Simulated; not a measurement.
Trial structure: [Cl5Si2]+ (intended: bonds 5 Cl–Si, 1 Si–Si), reference geometry (rough xTB geometry).

```xyz
7

Cl     2.0267    -2.0600     0.1403
Si     1.3057    -0.2429     0.0106
Cl     2.5919     1.2318    -0.0471
Si    -1.0790     0.1897    -0.0265
Cl    -1.7309    -0.3335     1.7855
Cl    -1.2696     2.1455    -0.3748
Cl    -1.8447    -0.9306    -1.4879
```
Charge +1, spin multiplicity 1.

Method: PBE0/def2-TZVP, restricted as run.

After 7 energy evaluations the energy has fallen by 0.61 kcal/mol and the intended bonds are there. The end point (C1): very flat minimum (lowest mode 2i cm⁻¹; its symmetry is not resolved).

Final geometry:
```xyz
7

Cl     1.9621    -2.0523     0.1306
Si     1.2563    -0.2145     0.0108
Cl     2.6156     1.2130    -0.0402
Si    -1.0962     0.2092    -0.0275
Cl    -1.6769    -0.3537     1.8034
Cl    -1.2836     2.1640    -0.3826
Cl    -1.7772    -0.9658    -1.4944
```

Bonds are judged by distance (1.2 times the sum of covalent radii, 1.32 for bridging hydrogen, 1.5 where pieces are held stiffly; atoms across a flat four-ring of two O, N, S or halogen bridges, and doubly bridged s-block atoms, are not joined).
